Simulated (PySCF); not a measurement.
BrCs, charge -1, doublet, at the geometry of the source list (a state made from the parent by changing its charge; the spin is typed, not shown lowest) (core potentials on Cs), atoms displaced at random by about 0.03 Å a coordinate.

The PySCF input:
```python
from pyscf import gto, scf

mol = gto.M(
    atom='''
Cs   -1.039632   -0.730862   -0.830736
Br    0.909618    0.738971    0.919965
''',
    basis='def2-svp',
    ecp={'Cs': 'def2-svp'},
    charge=-1,
    spin=1,
    verbose=4,
)

mf = scf.UHF(mol)
mf.kernel()
g = mf.nuc_grad_method()
grad = g.kernel()
```

Q: What does this run give for the <S^2>, Mulliken (on the basis functions themselves) charges in atom order, HOMO energy, number of basis functions, total energy, nuclear repulsion energy?

A: 
```json
{
 "<S^2>": "0.750",
 "Mulliken (on the basis functions themselves) charges in atom order": "Cs1 -0.28, Br2 -0.72",
 "HOMO energy": "-0.27 eV",
 "number_of_basis_functions": "56",
 "total_energy": "-2592.0548 Eh",
 "nuclear_repulsion_energy": "55.4868 Eh"
}
```

These values belong to the state on which the SCF converged, which isn't shown to be the lowest.
